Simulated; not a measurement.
PBE against PBE0 for GeI4. Each level is taken at its own relaxed geometries (where no basis is named, def2-TZVP with def2 ECPs; DFT functionals carry a dispersion term only where D3 is named).

The structure compared is the lowest at PBE0 among those that both levels reach and that pass the checks made (modes over 15 cm⁻¹, clear bonding, no singlet with degenerate open orbitals and, where defined, T1 under 0.022 for singlets or 0.03 for open shells and <S²> within 0.1 of the pure value). Its geometry at PBE:

```xyz
5

I     -0.9188     2.2433    -0.7413
Ge     0.0000     0.0000     0.0001
I     -1.7484    -1.7961    -0.3787
I      0.5885     0.1003     2.4637
I      2.0786    -0.5476    -1.3438
```
Charge 0, spin multiplicity 1.

```tsv
quantity	PBE	r2SCAN	B3LYP (VWN5)	PBE0
mean I–Ge bond of the singlet (Å)	2.535	2.512	2.542	?
highest mode of the singlet (cm⁻¹)	253	264	254	?
harmonic zero-point energy of the singlet (kcal/mol)	1.76	1.85	1.78	?
```

Task: Estimate the withheld PBE0 values from the levels shown.

Result: 
- mean I–Ge bond of the singlet (Å), PBE0: 2.506
- highest mode of the singlet (cm⁻¹), PBE0: 270
- harmonic zero-point energy of the singlet (kcal/mol), PBE0: 1.88

PBE − PBE0: mean I–Ge bond of the singlet (Å) +0.029; highest mode of the singlet (cm⁻¹) -17; harmonic zero-point energy of the singlet (kcal/mol) -0.12.

Singlets are unrestricted at PBE, r2SCAN, B3LYP (VWN5), PBE0. Only some starts were tried; other isomers or loose complexes may lie lower. Multiplicity 3 is left out (a mode under 15 cm⁻¹ at PBE0). Multiplicity 5 is left out (a mode under 15 cm⁻¹ at PBE0). Modes are matched by rank, not by symmetry. 

PBE0 is itself an approximate functional, so these are differences between two approximations. Differences are taken before rounding.
Spin–orbit coupling is left out, which matters for heavy atoms.
Bonds are judged by distance (1.2 times the sum of covalent radii, 1.32 for bridging hydrogen, 1.5 where pieces are held stiffly; atoms across a flat four-ring of two O, N, S or halogen bridges, and doubly bridged s-block atoms, are not joined).
